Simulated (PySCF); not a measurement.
A PySCF script (with the pyscf-properties extension) for the NMR shieldings of `InChI=1S/C3H7GeS.Ga.2H/c1-5-3-2-4;;;/h2-3H,1H2,4H3;;;/b3-2-;;;`, on a GFN2-xTB geometry:

```python
import basis_set_exchange as bse
import numpy as np
from pyscf import gto, dft
from pyscf.prop import nmr

atoms = """
Ga    2.905175   -0.064424   -0.539376
C     1.669863    1.499975   -0.098188
S     0.096398    0.937756   -0.846889
C    -0.090444   -0.614526   -0.073242
C    -1.281426   -1.163767    0.128223
Ge   -2.902740   -0.203933   -0.340093
H     2.753722   -0.720334   -1.954767
H     3.948102   -0.707748    0.457921
H     1.488402    1.732442    0.956215
H     1.906222    2.437139   -0.611512
H     0.856911   -1.099005    0.210442
H    -1.337227   -2.157098    0.550796
H    -3.029315   -0.030438   -1.814801
H    -4.083450   -0.979050    0.149036
H    -2.904609    1.141000    0.298671
"""
names = dict.fromkeys(["Ga", "C", "S", "Ge", "H"], "pcSseg-1")
basis = {el: gto.basis.parse(bse.get_basis(n, elements=[el], fmt="nwchem")) for el, n in names.items()}
mol = gto.M(atom=atoms, basis=basis, charge=0, verbose=0)
mf = dft.RKS(mol, xc="PBE0")
mf.grids.level = 2
mf.grids.alignment = dft.numint.BLKSIZE   # the property module wants whole blocks of grid points
mf.conv_tol = 1e-9
mf.kernel()

calc = nmr.RKS(mf)   # GIAO
C = mf.mo_coeff
Co = C[:, mf.mo_occ > 0]
resp = mf.gen_response(singlet=True, hermi=2)
def vind(x):   # induced exchange potential for any number of trial vectors
    d = np.einsum("pi,xij,qj->xpq", C, 2 * x.reshape(-1, C.shape[1], Co.shape[1]), Co, optimize=True)
    return np.einsum("xpq,pi,qj->xij", resp(d - d.transpose(0, 2, 1)), C, Co, optimize=True).ravel()
mo1, _ = nmr.rhf.solve_mo1(calc, with_cphf=vind)
sigma = calc.kernel(mo1)
for i, s in enumerate(sigma):   # ppm
    w = np.linalg.eigvalsh((s + s.T) / 2)
    print("%2d %-2s iso %8.1f  s11 %8.1f  s22 %8.1f  s33 %8.1f" % (i, mol.atom_pure_symbol(i), w.mean(), *w))
```

Question: Give the expected output.

Answer: 
```
 0 Ga iso   1139.5  s11    944.7  s22   1089.2  s33   1384.5
 1 C  iso    159.3  s11    138.6  s22    159.1  s33    180.2
 2 S  iso    422.4  s11    291.6  s22    370.4  s33    605.3
 3 C  iso     31.8  s11    -76.2  s22     58.8  s33    112.8
 4 C  iso     61.2  s11    -47.0  s22     65.1  s33    165.6
 5 Ge iso   1598.8  s11   1541.5  s22   1568.9  s33   1685.9
 6 H  iso     25.1  s11     20.0  s22     22.3  s33     32.9
 7 H  iso     24.7  s11     18.6  s22     20.9  s33     34.7
 8 H  iso     28.7  s11     23.2  s22     27.6  s33     35.3
 9 H  iso     29.8  s11     24.9  s22     27.1  s33     37.5
10 H  iso     25.4  s11     20.6  s22     24.8  s33     30.9
11 H  iso     25.6  s11     22.8  s22     25.8  s33     28.3
12 H  iso     27.9  s11     20.7  s22     23.7  s33     39.2
13 H  iso     28.1  s11     21.3  s22     22.5  s33     40.4
14 H  iso     27.7  s11     20.7  s22     24.2  s33     38.2
```

These numbers come from an equivalent density-fitted implementation of the same equations, which agrees with the script to about 0.01 ppm for H and up to a few tenths of a ppm for heavy atoms, so last digits may differ.

Relativistic effects, spin–orbit coupling among them, are left out; they matter for Ga, Ge and for the light atoms bonded to it.

Size and cost of the density-fitted run: 202 basis functions, 41 s wall time on 1 thread of an Arm Neoverse V2, shared host; peak memory 1 GiB.
